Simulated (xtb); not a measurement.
xtb input (GFN1-xTB):

```bash
xtb mol.xyz --gfn 1 --sp --chrg 0 --uhf 0
```
mol.xyz:
```
14

Si    -0.06661811     0.14775166    -0.99323827
N     -1.48490035     0.66751569    -0.17870255
Si    -2.63564083    -0.29452578     0.68961141
O      1.20748907    -0.01716644     0.02077144
Si     2.80362946    -0.13360158     0.34760054
H     -0.34105705    -1.17083243    -1.59740875
H      0.28273854     1.16326894    -2.01117975
H     -1.59110156     1.66973800    -0.09215775
H     -4.01975471    -0.00344039     0.24402382
H     -2.30653548    -1.70984488     0.41433670
H     -2.57993080    -0.05470929     2.15280621
H      3.01107213     0.12140710     1.78963268
H      3.56342773     0.86408471    -0.44295410
H      3.29634398    -1.48969020     0.01201604
```

Output:

```
           -------------------------------------------------
          |                Calculation Setup                |
           -------------------------------------------------

           -------------------------------------------------
          |                 G F N 1 - x T B                 |
           -------------------------------------------------

        Reference                      10.1021/acs.jctc.7b00118
      * Hamiltonian:
        H0-scaling (s, p, d)           1.850000    2.250000    2.000000
        zeta-weighting                 0.000000
      * Dispersion:
        s8                             2.400000
        a1                             0.630000
        a2                             5.000000
        s9                             0.000000
      * Repulsion:
        kExp                           1.500000
        rExp                           1.000000
      * Coulomb:
        alpha                          2.000000
        third order                    atomic
        anisotropic                    false
      * Halogen bond correction:
        rad-scale                      1.300000
        damping                        0.440000

          ...................................................
          :                      SETUP                      :
          :.................................................:
          :  # basis functions                  56          :
          :  # atomic orbitals                  53          :
          :  # shells                           31          :
          :  # electrons                        32          :
          :  # halogen bonds                     0          :
          :  max. iterations                   250          :
          :  Hamiltonian                  GFN1-xTB          :
          :  restarted?                      false          :
          :  GBSA solvation                  false          :
          :  PC potential                    false          :
          :  electronic temp.          300.0000000     K    :
          :  accuracy                    1.0000000          :
          :  -> integral cutoff          0.2500000E+02      :
          :  -> integral neglect         0.1000000E-07      :
          :  -> SCF convergence          0.1000000E-05 Eh   :
          :  -> wf. convergence          0.2000000E-04 e    :
          :  Broyden damping             0.4000000          :
          :  net charge                          0          :
          :  unpaired electrons                  0          :
          ...................................................

 iter      E             dE          RMSdq      gap      omega  full diag
   1    -18.6566110 -0.186566E+02  0.640E+00    5.87       0.0  T
   2    -18.6948645 -0.382535E-01  0.367E+00    6.48       1.0  T
   3    -18.6942718  0.592780E-03  0.661E-01    6.21       1.0  T
   4    -18.6976291 -0.335740E-02  0.223E-01    6.43       1.0  T
   5    -18.6978833 -0.254162E-03  0.419E-02    6.38       1.0  T
   6    -18.6978855 -0.217166E-05  0.143E-02    6.37       1.9  T
   7    -18.6978864 -0.963513E-06  0.255E-03    6.38      10.5  T
   8    -18.6978865 -0.963579E-07  0.900E-04    6.38      29.7  T
   9    -18.6978865 -0.159986E-08  0.505E-04    6.38      52.9  T
  10    -18.6978865 -0.326253E-08  0.401E-05    6.38     666.1  T
  11    -18.6978865  0.453682E-11  0.374E-05    6.38     715.1  T

   *** convergence criteria satisfied after 11 iterations ***

         #    Occupation            Energy/Eh            Energy/eV
      -------------------------------------------------------------
         1        2.0000           -0.7667446             -20.8642
       ...           ...                  ...                  ...
        10        2.0000           -0.4608510             -12.5404
        11        2.0000           -0.4558415             -12.4041
        12        2.0000           -0.4516566             -12.2902
        13        2.0000           -0.4497139             -12.2373
        14        2.0000           -0.4467514             -12.1567
        15        2.0000           -0.4413271             -12.0091
        16        2.0000           -0.4205402             -11.4435 (HOMO)
        17                         -0.1861909              -5.0665 (LUMO)
        18                         -0.1776700              -4.8346
        19                         -0.1558074              -4.2397
        20                         -0.1540731              -4.1925
        21                         -0.1520508              -4.1375
       ...                                ...                  ...
        53                          1.6100826              43.8126
      -------------------------------------------------------------
                  HL-Gap            0.2343493 Eh            6.3770 eV
             Fermi-level           -0.3033656 Eh           -8.2550 eV

 SCC (total)                   0 d,  0 h,  0 min,  0.016 sec
 SCC setup                      ...        0 min,  0.000 sec (  0.626%)
 Dispersion                     ...        0 min,  0.000 sec (  0.289%)
 classical contributions        ...        0 min,  0.000 sec (  0.132%)
 integral evaluation            ...        0 min,  0.004 sec ( 24.646%)
 iterations                     ...        0 min,  0.004 sec ( 26.590%)
 molecular gradient             ...        0 min,  0.007 sec ( 46.834%)
 printout                       ...        0 min,  0.000 sec (  0.784%)

         :::::::::::::::::::::::::::::::::::::::::::::::::::::
         ::                     SUMMARY                     ::
         :::::::::::::::::::::::::::::::::::::::::::::::::::::
         :: total energy             -18.560666829062 Eh    ::
         :: gradient norm              0.051703881826 Eh/a0 ::
         :: HOMO-LUMO gap              6.376969796448 eV    ::
         ::.................................................::
         :: SCC energy               -18.697886545641 Eh    ::
         :: -> electrostatic           0.044183311303 Eh    ::
         :: repulsion energy           0.142499184954 Eh    ::
         :: dispersion energy         -0.005279468375 Eh    ::
         :: halogen bond corr.         0.000000000000 Eh    ::
         :: add. restraining           0.000000000000 Eh    ::
         :: total charge               0.000000000000 e     ::
         :::::::::::::::::::::::::::::::::::::::::::::::::::::

           -------------------------------------------------
          |                Property Printout                |
           -------------------------------------------------

    * Orbital Energies and Occupations

         #    Occupation            Energy/Eh            Energy/eV
      -------------------------------------------------------------
         1        2.0000           -0.7667446             -20.8642
       ...           ...                  ...                  ...
         4        2.0000           -0.5998811             -16.3236
         5        2.0000           -0.5803163             -15.7912
         6        2.0000           -0.5616028             -15.2820
         7        2.0000           -0.5530393             -15.0490
         8        2.0000           -0.5301508             -14.4261
         9        2.0000           -0.5048710             -13.7382
        10        2.0000           -0.4608510             -12.5404
        11        2.0000           -0.4558415             -12.4041
        12        2.0000           -0.4516566             -12.2902
        13        2.0000           -0.4497139             -12.2373
        14        2.0000           -0.4467514             -12.1567
        15        2.0000           -0.4413271             -12.0091
        16        2.0000           -0.4205402             -11.4435 (HOMO)
        17                         -0.1861909              -5.0665 (LUMO)
        18                         -0.1776700              -4.8346
        19                         -0.1558074              -4.2397
        20                         -0.1540731              -4.1925
        21                         -0.1520508              -4.1375
        22                         -0.1458712              -3.9694
        23                         -0.1355163              -3.6876
        24                         -0.1216884              -3.3113
        25                         -0.1080411              -2.9399
        26                         -0.0625052              -1.7009
        27                         -0.0470667              -1.2808
       ...                                ...                  ...
        53                          1.6100826              43.8126
      -------------------------------------------------------------
                  HL-Gap            0.2343493 Eh            6.3770 eV
             Fermi-level           -0.3033656 Eh           -8.2550 eV

  Mulliken/CM5 charges         n(s)   n(p)   n(d)
     1Si    0.45273  0.32020   1.102  1.571  0.874
     2N    -0.41757 -0.69562   1.446  3.972  0.000
     3Si    0.31413  0.10132   1.230  1.803  0.653
     4O    -0.36317 -0.38319   1.637  4.726  0.000
     5Si    0.38218  0.14236   1.201  1.707  0.710
     6H    -0.06006  0.02946   1.060  0.000  0.000
     7H    -0.07109  0.01704   1.071  0.000  0.000
     8H     0.22517  0.42749   0.775  0.000  0.000
     9H    -0.08438 -0.00120   1.084  0.000  0.000
    10H    -0.07131  0.01433   1.071  0.000  0.000
    11H    -0.08024  0.00270   1.080  0.000  0.000
    12H    -0.07333  0.01093   1.073  0.000  0.000
    13H    -0.07770  0.00584   1.078  0.000  0.000
    14H    -0.07537  0.00833   1.075  0.000  0.000

Wiberg/Mayer (AO) data.
largest (>0.10) Wiberg bond orders for each atom

 ---------------------------------------------------------------------------
     #   Z sym  total        # sym  WBO       # sym  WBO       # sym  WBO
 ---------------------------------------------------------------------------
     1  14 Si   4.552 --     4 O    1.219     2 N    1.181     7 H    0.936
                             6 H    0.934     3 Si   0.140
     2   7 N    3.381 --     3 Si   1.249     1 Si   1.181     8 H    0.870
     3  14 Si   4.246 --     2 N    1.249     9 H    0.936    11 H    0.936
                            10 H    0.933     1 Si   0.140
     4   8 O    2.570 --     5 Si   1.299     1 Si   1.219
     5  14 Si   4.219 --     4 O    1.299    12 H    0.941    14 H    0.940
                            13 H    0.940
     6   1 H    0.991 --     1 Si   0.934
     7   1 H    0.991 --     1 Si   0.936
     8   1 H    0.952 --     2 N    0.870
     9   1 H    0.990 --     3 Si   0.936
    10   1 H    0.989 --     3 Si   0.933
    11   1 H    0.990 --     3 Si   0.936
    12   1 H    0.991 --     5 Si   0.941
    13   1 H    0.989 --     5 Si   0.940
    14   1 H    0.990 --     5 Si   0.940
 ---------------------------------------------------------------------------

Topologies differ in total number of bonds
Writing topology from bond orders to xtbtopo.mol

 dipole moment from electron density (au)
     X       Y       Z
  -0.0402   0.6529  -0.0786  total (Debye):    1.675

           -------------------------------------------------
          | TOTAL ENERGY              -18.560666829062 Eh   |
          | GRADIENT NORM               0.051703881826 Eh/α |
          | HOMO-LUMO GAP               6.376969796448 eV   |
           -------------------------------------------------

------------------------------------------------------------------------
------------------------------------------------------------------------
 total:
 SCF:
Note: The following floating-point exceptions are signalling: IEEE_DENORMAL
normal termination of xtb
```
